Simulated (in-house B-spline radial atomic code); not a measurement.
Settings and results of a run for No7+ (an excited or competing configuration). Method: Dirac-Hartree-Fock, average of configuration, Fermi nucleus of rms radius 5.89892 fm. Calculated with a B-spline radial code for spherical atoms.

Command:
```bash
python run_scf.py task.json out
```
Settings (nuclear radius in fm, mass in u):
```
Z                102
configuration    [Xe] 4f14 5d9 5f9 6s2 6p6 6g1
hamiltonian      dirac
method           hf
spin_polarised   False
nucleus          fermi
rms_radius       5.89892
atomic_mass      259.101
speed_of_light   137.035999084
```

Output (hartree, bohr):
```
 radial grid: 67 intervals, B-splines of order 8, outer radius 24.9351 bohr

 iter        energy (Eh)    residual
    1      -36679.402776    2.65e+00
    2      -36710.103797    7.35e-01
    3      -36718.917279    2.27e-01
    4      -36719.634027    8.31e-02
    5      -36719.710019    2.26e-02
    6      -36719.719913    7.56e-03
    7      -36719.721067    3.82e-04
    8      -36719.721071    1.58e-04
    9      -36719.721071    4.12e-06
   10      -36719.721071    2.46e-07

 total energy                    -36719.72107
 kinetic                           47930.2418
 electron-nucleus                 -97126.4040
 electron-electron                 12476.4412

 first-order corrections (not in the total)
   Gaunt                            61.6689
   retardation                      -6.4044
   frequency dependence             -1.6584
   self-energy                      54.0163
   Uehling                         -16.0286
   Wichmann-Kroll                    0.9475
   recoil                            0.0415

 orbital      occ     eigenvalue          <r>       <r^2>       <1/r>     <1/r^2>       <r^4>       r_max    small
 1s1/2      2.000     -5531.7824    0.0116198 0.000192866     149.405       66885 1.10822e-07    0.006638  1.63e-01
 2s1/2      2.000     -1087.9928    0.0478282  0.00278765     38.7697     11782.1 1.41785e-05     0.04112  3.92e-02
 2p1/2      2.000     -1052.5163    0.0381061  0.00187164     38.8077     3941.57 7.83281e-06     0.02837  3.95e-02
 2p3/2      4.000      -813.9552    0.0497621  0.00302295        25.7     911.316 1.80511e-05     0.03866  3.18e-02
 3s1/2      2.000      -290.6035     0.125236   0.0181312     13.9044     2838.32 0.000503104      0.1169  1.37e-02
 3p1/2      2.000      -274.2985     0.116932   0.0161109     13.8233     996.608 0.000418612      0.1075  1.37e-02
 3p3/2      4.000      -217.3804     0.137672   0.0220869     10.3511     234.995 0.000766449      0.1275  1.14e-02
 3d3/2      4.000      -192.3202     0.118161   0.0163992     10.2321     132.702 0.000474652     0.09737  1.13e-02
 3d5/2      6.000      -181.6336     0.124083    0.017957     9.61499     113.789 0.000558997      0.1026  1.07e-02
 4s1/2      2.000       -83.7728     0.269811   0.0823425     5.94892     798.697  0.00968788       0.259  5.14e-03
 4p1/2      2.000       -76.1194     0.266638   0.0810901     5.84247     279.108  0.00961098      0.2542  5.04e-03
 4p3/2      4.000       -60.3487     0.304763    0.105576     4.68654     67.9728   0.0161676      0.2913  4.23e-03
 4d3/2      4.000       -48.3641     0.298446    0.102626     4.50314     37.1429   0.0161098      0.2781  3.99e-03
 4d5/2      6.000       -45.5825     0.309427    0.110084     4.28549     31.9633   0.0184625      0.2884  3.79e-03
 5s1/2      2.000       -23.8060     0.546843    0.334145     2.69401     219.934    0.155185      0.5254  1.78e-03
 5p1/2      2.000       -20.4948     0.561732    0.354161      2.5859     74.2626    0.177225       0.535  1.68e-03
 5p3/2      4.000       -16.3088     0.637602    0.455769     2.15629     18.4508    0.293297       0.606  1.38e-03
 4f5/2      6.000       -29.8154     0.291239   0.0983203     4.04465     19.6738    0.016608        0.24  3.43e-03
 4f7/2      8.000       -29.0436     0.296431      0.1017     3.96337     18.7999   0.0176976      0.2445  3.35e-03
 5d3/2      3.600       -11.4051     0.688863    0.537404     1.95082     9.26707    0.425786      0.6377  1.18e-03
 5d5/2      5.400       -10.7616     0.713482    0.576104     1.86646     7.98045    0.488921      0.6597  1.11e-03
 5f5/2      3.857        -5.1683     0.867105    0.870806     1.48872     3.71997     1.24589      0.7434  7.41e-04
 5f7/2      5.143        -5.0543     0.883315    0.903521     1.45799     3.53719     1.34183      0.7562  7.16e-04
 6s1/2      2.000        -7.0570        1.128     1.41392     1.21107     53.1073     2.76891       1.064  5.19e-04
 6p1/2      2.000        -5.8198      1.20115     1.60701     1.12817     17.0268     3.61279       1.124  4.64e-04
 6p3/2      4.000        -4.8660      1.37012     2.08542    0.953865     4.19779     6.03974       1.283  3.62e-04
 6g7/2      0.444        -0.9425      4.87666     27.7339    0.279767    0.129199     1116.36       5.367  4.07e-05
 6g9/2      0.556        -0.9437      4.86995     27.6543    0.280072     0.12934     1109.77       5.357  4.08e-05
```

Cost of the run: 3.2 s on 1 thread of Arm Neoverse N1, with other jobs on the host.

For the Dirac Hamiltonian the kinetic term is c α·p + (β - 1)c².
